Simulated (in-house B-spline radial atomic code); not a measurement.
The outermost shell (largest non-relativistic mean radius) with and without relativity; Dirac values are averaged over j. Computed with a B-spline radial code for spherical atoms: non-relativistic Hartree-Fock and Dirac-Hartree-Fock, averages of the configuration (point nuclei without relativity, finite nuclei with it).

| ion | configuration | outermost shell | radius non-relativistic (bohr) | radius Dirac (bohr) | radius change (%) | level non-relativistic (eV) | level Dirac (eV) | spin-orbit splitting (eV) |
| --- | --- | --- | --- | --- | --- | --- | --- | --- |
| At | [Xe] 4f14 5d10 6s2 6p5 | 6p | 2.7022 | 2.6242 | -2.8849 | -10.337 | -10.486 | 3.4753 |
| Rn | [Xe] 4f14 5d10 6s2 6p6 | 6p | 2.5434 | 2.4688 | -2.934 | -11.647 | -11.868 | 4.2546 |
| Fr | [Rn] 7s1 | 7s | 6.6297 | 5.9221 | -10.674 | -3.209 | -3.6112 | - |
| Ra | [Rn] 7s2 | 7s | 5.5739 | 5.0328 | -9.707 | -4.048 | -4.5233 | - |
| Ac | [Rn] 6d1 7s2 | ? | ? | ? | ? | ? | ? | ? |
| Th | [Rn] 6d2 7s2 | ? | ? | ? | ? | ? | ? | ? |
| Pa | [Rn] 5f2 6d1 7s2 | 7s | 5.1054 | 4.4156 | -13.512 | -4.489 | -5.41 | - |

(1) Fill in the row of Ac.

(2) Fill in the row of Th.

(3) Which member changes most?

Answers

(1) outermost shell: 7s; radius non-relativistic (bohr): 5.2341; radius Dirac (bohr): 4.6016; radius change (%): -12.084; level non-relativistic (eV): -4.381; level Dirac (eV): -5.1857.

(2) outermost shell: 7s; radius non-relativistic (bohr): 4.9838; radius Dirac (bohr): 4.3065; radius change (%): -13.59; level non-relativistic (eV): -4.647; level Dirac (eV): -5.6993.

(3) Thorium (Th): its 7s shell contracts by 13.6 %.

Timing: 14 timed runs behind this took 0.1 to 3.4 s of wall time each (median 1 s), on one thread (processor not recorded).
